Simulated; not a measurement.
Values are calculated unless marked as measured or tabulated.
Sm I, configuration [Xe] 4f6 6s2 (the NIST ground configuration). Level of theory: scalar-relativistic Kohn-Sham, r2SCAN, spin-polarised, spherical densities, finite nucleus; open shells are filled with parallel spins first (spin-orbit coupling, left out, can overturn this in heavy ions); meta-GGA in the generalised Kohn-Sham scheme; Fermi nuclear charge, rms radius 5.0819 fm (a radial shooting solver on a logarithmic mesh with Libxc functionals).

Normalised radial functions P(r) = r R(r), r in bohr:

r,5s up,4f up,6s down
0.0018,0.0636,0.0000,0.0166
0.002478,0.0807,0.0000,0.0210
0.003413,0.1004,0.0000,0.0262
0.0047,0.1215,0.0000,0.0317
0.006472,0.1411,0.0000,0.0368
0.008913,0.1540,0.0000,0.0401
0.01227,0.1513,0.0000,0.0395
0.0169,0.1218,0.0002,0.0318
0.02328,0.0545,0.0005,0.0142
0.03206,-0.0518,0.0016,-0.0135
0.04415,-0.1730,0.0049,-0.0451
0.0608,-0.2466,0.0139,-0.0643
0.08372,-0.1863,0.0369,-0.0484
0.1153,0.0418,0.0899,0.0112
0.1601,0.3106,0.2006,0.0811
0.2204,0.3118,0.3848,0.0803
0.3035,-0.0820,0.6338,-0.0236
0.418,-0.5035,0.8812,-0.1312
0.5757,-0.3564,1.0145,-0.0840
0.7928,0.3544,0.9589,0.1065
1.092,0.9356,0.7617,0.2281
1.503,0.9111,0.5188,0.1171
2.07,0.5012,0.3035,-0.1642
2.851,0.1583,0.1530,-0.4236
3.927,0.0273,0.0672,-0.5279
5.407,0.0024,0.0251,-0.4239
7.447,0.0001,0.0070,-0.2154
10.26,0.0000,0.0013,-0.0642
14.12,0.0000,0.0001,-0.0101
19.45,0.0000,0.0000,-0.0007

5s up: eigenvalue -45.756 eV, 4 radial nodes at r = 0.0278, 0.110, 0.288, 0.686 bohr, <r> = 1.40 bohr, 90 % of the charge inside 2.02 bohr. 4f up: eigenvalue -3.926 eV, 0 radial nodes, <r> = 0.984 bohr, 90 % of the charge inside 1.72 bohr. 6s down: eigenvalue -3.442 eV, 5 radial nodes at r = 0.0278, 0.110, 0.287, 0.671, 1.74 bohr, <r> = 4.56 bohr, 90 % of the charge inside 6.72 bohr.

Empty levels of this run are not shown, since the potential may be unsettled where no density lies.

Cost: the run behind this took 2.8 s of wall time on one thread (processor not recorded).
